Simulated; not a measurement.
Reactions of `C1[CH2][SnH2][SiH2]1`.

Calculated with an electronic-structure code (gas phase, PBE0-D4/def2-TZVP geometries, no zero-point term in ΔE). CCSD(T)/CBS adds triple-zeta CCSD(T) − MP2 to the extrapolated MP2 energy (def2 sets, frozen cores). This one scheme is used for every species, atoms too. DFT in def2-TZVPP. No spin–orbit coupling; open shells (•) take unrestricted orbitals. Spin–orbit coupling would lower the free atoms: a little for C, Si; strongly for Sn. Elements past krypton have def2 core potentials. For Sn outer-core shells are correlated without core-valence functions, so the limit isn't a true one: a few kJ/mol of doubt a bond, and 10 to 20 or more in all where bonds break to atoms. One conformer a species, not always the lowest.

```
                                          reaction  PBE-D4 (kJ/mol)  HF/CBS(def2) (kJ/mol)  B2PLYP (kJ/mol)
  `C1[CH2][SnH2][SiH2]1` → 2 C• + 8 H• + Si• + Sn•             3928                   2887             3843
`C1[CH2][SnH2][SiH2]1` → `[SiH3][CH]1[CH2][SnH2]1`               56                     52               50
    `C1[CH2][SnH2][SiH2]1` → `[SnH3][CH]1C[SiH2]1`               97                     84               90
`C1[CH2][SnH2][SiH2]1` → `[SiH3][SnH]1[CH2][CH2]1`               18                     28               19
        `C1[CH2][SnH2][SiH2]1` → `C=C[SiH2][SnH3]`               32                    -15               16
```

Question: Give the CCSD(T)/CBS values in the same order. (Estimate.)

Answer: the program gave: 3922, 63, 95, 31, 28 kJ/mol.

Largest T1 diagnostic: 0.016, for `[SiH3][CH]1[CH2][SnH2]1`.

Wall-clock times of runs on species here (12 atoms): PBE-D4/def2-TZVPP single point (5 runs), 1.9 to 3.3 s each; PBE0-D4/def2-TZVPP single point (5 runs), 2.3 to 3.9 s each; PBE0-D4/def2-TZVP relaxation (5 runs), 23 to 49 s each; PBE0-D4/def2-TZVP vibrational analysis, 2.7 min; CCSD(T)/def2-TZVPP single point (5 runs), 64 s to 4.6 min each. They ran on 4 threads of various AMD EPYC, Arm Neoverse and Intel Xeon processors. The hosts were shared, and the program was a development build.
